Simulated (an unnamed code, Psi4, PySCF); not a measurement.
C$_{3}$H$_{7}$O, charge +1, singlet, at a GFN2-xTB geometry. Base run: MP2/cc-pVDZ in PySCF.

Here is a job for PySCF.
```python
from pyscf import gto, scf, mp

mol = gto.M(
    atom='''
O    -0.121965   -0.119431    1.327998
C    -0.007982   -0.010990    0.068806
C     0.073735    1.283612   -0.602300
C     0.048491   -1.253400   -0.695854
H    -0.322808    2.104262   -0.004943
H     0.332738   -2.096634   -0.068232
H    -0.402342    1.262464   -1.581957
H     1.130510    1.502235   -0.797786
H     0.692597   -1.168454   -1.569355
H    -0.955880   -1.466878   -1.079958
H    -0.184562    0.703124    1.854335
''',
    basis='cc-pvdz',
    charge=1,
    spin=0,
    verbose=4,
)

mf = scf.RHF(mol)
mf.kernel()

pt = mp.MP2(mf)
pt.kernel()
print('E(MP2) = %.10f' % pt.e_tot)
```

The same geometry, method and basis name were run in the unnamed code and Psi4 and PySCF, at each program's defaults and at the settings that a row names. The base is PySCF at its defaults. Differences at the defaults can come from grids, fitting, cores and function types together.

| code and settings | ΔE vs base (mEh) | basis functions | E (Eh) | SCF cycles |
|---|---|---|---|---|
| PySCF, defaults (exact integrals, spherical functions, all electrons correlated) | 0.000 | 91 | -192.90594 | 10 |
| Psi4, defaults (density fitting with its default set, spherical functions, all electrons correlated) | [?] | 91 | [?] | 12 |
| unnamed code, defaults (factorised integrals, spherical functions, frozen core) | 10.352 | 91 | -192.89558 | - |
| PySCF, frozen core | 10.348 | 91 | -192.89559 | 10 |
| Psi4, exact integrals, spherical functions, frozen core | 10.348 | 91 | -192.89559 | 12 |
| unnamed code, high accuracy, frozen core | 10.348 | 91 | -192.89559 | - |

**Question.** Fill in the missing entries.

**Answer.** 
- Psi4, defaults (density fitting with its default set, spherical functions, all electrons correlated), ΔE vs base (mEh): 0.374
- Psi4, defaults (density fitting with its default set, spherical functions, all electrons correlated), E (Eh): -192.90556
